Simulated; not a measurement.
F3+, 6 electrons, occupied as [He] 2s2 2p2.

Calculated with a radial shooting solver on a logarithmic mesh with Libxc functionals: scalar-relativistic Kohn-Sham, r2SCAN, spin-polarised, spherical densities, finite nucleus; open shells are filled with parallel spins first; meta-GGA in the generalised Kohn-Sham scheme; Fermi nuclear charge, rms radius 2.8976 fm.

Energy parts (eV):
part                     energy
total                 -2599.630
kinetic                2600.305
electron-nucleus      -5818.967
Hartree                 851.357
exchange-correlation   -232.324

Orbitals (lengths in bohr, moments of r in powers of bohr; <r^-3> diverges for s and p1/2; r(max) is where P^2 peaks; r(90%) holds 90 % of the orbital's charge):
| orbital | occ. | eigenvalue (eV) | <r^4> | <r^-3> | r(max) | r(90%) |
|---|---|---|---|---|---|---|
| 1s up | 1 | -748.6705 | 0.004599 | - | 0.1144 | 0.315 |
| 1s down | 1 | -745.6738 | 0.004466 | - | 0.1142 | 0.313 |
| 2s up | 1 | -95.5739 | 1.388 | - | 0.7128 | 1.35 |
| 2s down | 1 | -88.1300 | 1.574 | - | 0.7268 | 1.39 |
| 2p up | 2 | -75.9472 | 1.385 | 12.18 | 0.6216 | 1.34 |
| 2p down | 0 | -67.8947 | 1.676 | 11.29 | 0.6467 | 1.41 |

The highest occupied level is 2p up at -75.947 eV. Spin moment in Bohr magnetons: 2. The spin density at the nucleus is 0.034 e/bohr^3 (1s -1.378, 2s 1.413).

The calculation behind this took 0.11 s of wall time on one thread (processor not recorded).
